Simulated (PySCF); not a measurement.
C4H10In, doublet, at a GFN2-xTB geometry (such geometries of metal compounds can be far from the true shape) (the spin is typed, not shown lowest) (all electrons, no relativity).

PySCF was given this input:
```python
from pyscf import gto, scf, dft

mol = gto.Mole()
mol.atom = '''
    In    0.522551    0.110913    0.095464
    C    -0.958385   -0.716958    1.863040
    C    -0.709621   -2.195335    2.093010
    H    -1.969477   -0.540101    1.486254
    H    -0.816787   -0.144730    2.782284
    H     0.302342   -2.366520    2.465317
    H    -0.832388   -2.759243    1.165159
    H    -1.407709   -2.610205    2.827333
    C    -0.327568    0.446933   -2.177772
    C    -0.867972    1.858043   -2.306650
    H    -1.123847   -0.293176   -2.294764
    H     0.450503    0.252025   -2.918620
    H    -0.069475    2.593390   -2.188853
    H    -1.627516    2.054323   -1.545943
    H    -1.329360    2.023417   -3.285696
'''
mol.basis = 'sto-3g'
mol.charge = 0
mol.spin = 1
mol.verbose = 4
mol.build()

mf = dft.UKS(mol)
mf.xc = 'scan'
mf.kernel()
```

Q: What does this run give for the <S^2>, nuclear repulsion energy, total energy, HOMO energy, number of basis functions, Mulliken (on the basis functions themselves) charges in atom order?

A: 
- <S^2>: 0.755
- nuclear repulsion energy: 402.5184 Eh
- total energy: -5841.735946 Ha
- HOMO energy: -1.21 eV
- number of basis functions: 57
- Mulliken (on the basis functions themselves) charges in atom order: In1 0.42, C2 -0.26, C3 -0.23, H4 0.04, H5 0.05, H6 0.06, H7 0.06, H8 0.07, C9 -0.26, C10 -0.23, H11 0.04, H12 0.05, H13 0.06, H14 0.06, H15 0.07

These values belong to the state on which the SCF converged, which isn't shown to be the lowest.
